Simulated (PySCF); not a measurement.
## Ionisation energy along the 1-electron series

Calculated with PySCF 2.14 and a two-component X2C-1e Hamiltonian (Gaussian nucleus, no Breit or QED terms), each ion in its own even-tempered basis scaled to its charge; GMP2 freezes nothing and drops the highest virtual spinors. Values in eV. NIST values: (m) measured, (s) semi-empirical, (t) theoretical.

| ion | configuration | GHF (screened spin-orbit) | NIST |
| --- | --- | --- | --- |
| Am⁹⁴⁺ | 1s1 | 142460.5 | 142153.5 ± 0.9 (t) |
| Bk⁹⁶⁺ | 1s1 | 149721.5 | 149398 ± 5 (t) |
| Cf⁹⁷⁺ | 1s1 | 153460.0 | 153124 ± 5 (t) |
| Es⁹⁸⁺ | 1s1 | 157275.7 | 156927 ± 6 (t) |
| Fm⁹⁹⁺ | 1s1 | 161166.5 | 160808 ± 6 (t) |
| Md¹⁰⁰⁺ | 1s1 | 165139.7 | 164764 ± 7 (t) |
| No¹⁰¹⁺ | 1s1 | 169195.2 | 168804 ± 7 (t) |

(1) Fill in the row of Cm⁹⁵⁺.

Answers

(1) configuration: 1s1; GHF (screened spin-orbit): 146054.2; NIST: 145740.1 ± 1.6 (t).
